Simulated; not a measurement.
Reaction (redistribution): `C=C[Se][GeH3]` + `[CH3][Sn]([CH3])([CH3])[Cl]` → `C=C[Se][Sn]([CH3])([CH3])[CH3]` + `[Cl][GeH3]`

Calculated with an electronic-structure code (gas phase, PBE0-D4/def2-TZVP geometries, no zero-point term in ΔE). CCSD(T)/CBS adds triple-zeta CCSD(T) − MP2 to the extrapolated MP2 energy (def2 sets, frozen cores). DFT in def2-TZVPP. Elements past krypton have def2 core potentials. For Ge, Se, Sn outer-core shells are correlated without core-valence functions, which leaves a few kJ/mol of doubt a bond. Scalar relativity is left out up to krypton. One conformer a species, not always the lowest.

```
   level  ΔE (kJ/mol)
  PBE-D4         12.5
 BLYP-D4         12.1
 ωB97X-V         12.6
PBE-QIDH         11.4
```

Task: What does CCSD(T)/CBS give? (An estimate is asked.)

Result: The calculation gave: +8.8 kJ/mol. The listed levels differ from it by 3.7, 3.3, 3.8, 2.6 kJ/mol.

Largest T1 diagnostic among the species: 0.011.

Leaving LDA and LC-ωPBE aside and taking each functional with its dispersion term where it has one, the values, not all of them listed here, spread over 6.0 kJ/mol, from BHLYP-D4 to B97M-V. In def2-TZVPP, CCSD(T) changes the Hartree–Fock value by −5.5 kJ/mol (the triples alone add −1.2 kJ/mol) and MP2 changes it by −8.6 kJ/mol.

CCSD(T)/CBS has its own doubt, a few kJ/mol and more with outer-core shells, so smaller differences from it don't rank the levels.

Wall-clock times of runs on species here (5 to 19 atoms): BLYP-D4/def2-TZVPP single point (4 runs), 0.8 to 20 s each on 2 to 4 threads, plus one NVIDIA H100 GPU for 2 of the runs; PBE0-D4/def2-TZVP vibrational analysis (3 runs), 14 s to 3.2 min each on 2 to 4 threads, plus one NVIDIA H100 GPU for one of the runs. The processor was AMD EPYC 7R13 (where recorded). Some hosts and some GPUs were shared, and the program was a development build.
